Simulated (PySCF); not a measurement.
## Assigning NMR signals

Geometry (Å), atoms numbered from 1 in this order:
```xyz
19

C    -2.201    1.213   -0.088
C    -0.949    0.366   -0.320
Si   -1.345   -1.497   -0.126
Si    0.465    0.975    0.796
C     2.029   -0.012    0.336
C     2.792    0.456   -0.741
N     3.364    0.890   -1.637
C     2.408   -1.112    0.975
F     1.702   -1.599    2.003
H    -1.999    2.269   -0.259
H    -3.004    0.911   -0.759
H    -2.559    1.102    0.933
H    -0.632    0.520   -1.359
H    -2.452   -1.830   -1.026
H    -1.733   -1.770    1.257
H    -0.168   -2.286   -0.496
H     0.784    2.387    0.552
H     0.207    0.742    2.217
H     3.282   -1.717    0.764
```

Level of theory: NMR shieldings at PBE0/pcSseg-1/GIAO, structure optimised with GFN2-xTB, in PySCF 2.14.0 with density-fitted response routines (single conformer, non-relativistic Hamiltonian, one averaged value for each set of equivalent atoms, in vacuum).

Scale: ¹³C, ¹H against TMS (reference shieldings calculated alike).

Question: Assign these signals to the numbered atoms. ¹³C{¹H} NMR (computed): δ 180.8, 120.0, 98.1, 13.9, 0.1.

Answer: 
```tsv
δ (ppm)	atoms	environment	reason
180.8	C8	alkene CH	–
120.0	C6	nitrile carbon	C≡N carbons fall here, among the sp2 signals but without a proton
98.1	C5	fully substituted alkene carbon	–
13.9	C1	methyl carbon	saturated and bonded to C and H only
0.1	C2	sp3 CH bonded to 2 Si	an electropositive neighbour leaves it electron-rich and shielded
```

Question: Assign these signals to the numbered atoms. ¹H NMR (400 MHz, computed): δ 7.78 (m, 1H), 4.65 (m, 1H), 4.49 (m, 1H), 3.90 (d, 3H), 1.35 (d, 3H), 0.66 (m, 1H).

Answer: 
| δ (ppm) | atoms | environment | reason |
| --- | --- | --- | --- |
| 7.78 | H19 | hydrogen on an alkene CH | olefinic region |
| 4.65 | H18 | hydrogen on a silicon bonded to 2 C | – |
| 4.49 | H17 | hydrogen on a silicon bonded to 2 C | – |
| 3.90 | H14/H15/H16 | hydrogen on a silicon bonded to C | – |
| 1.35 | H10/H11/H12 | hydrogen on a methyl carbon | – |
| 0.66 | H13 | hydrogen on an sp3 CH bonded to 2 Si | an electropositive neighbour shields it, as in TMS itself |

Splittings by ¹⁹F in the carbon and heteronuclear signals aren't shown, as no couplings were computed. Shifts are as computed. Against solution values, carbons near 30 ppm lie about +3 ppm off and those near 130 ppm about +5 ppm. Of 1211 compounds with measured shifts, 218 miss one by over three times the rms of a fit or turn the order of signals round; such compounds aren't used in these exercises. Multiplicities follow the n + 1 count of equivalent neighbours, as no J values were calculated; m marks all less simple cases, F and P coupling included.

Run time: the PBE0/pcSseg-1 NMR shielding run behind this (19 atoms in its input) took 28 s of wall time on one thread of AMD EPYC 9R45, with a peak memory of 1 GiB. The host was shared with other jobs.
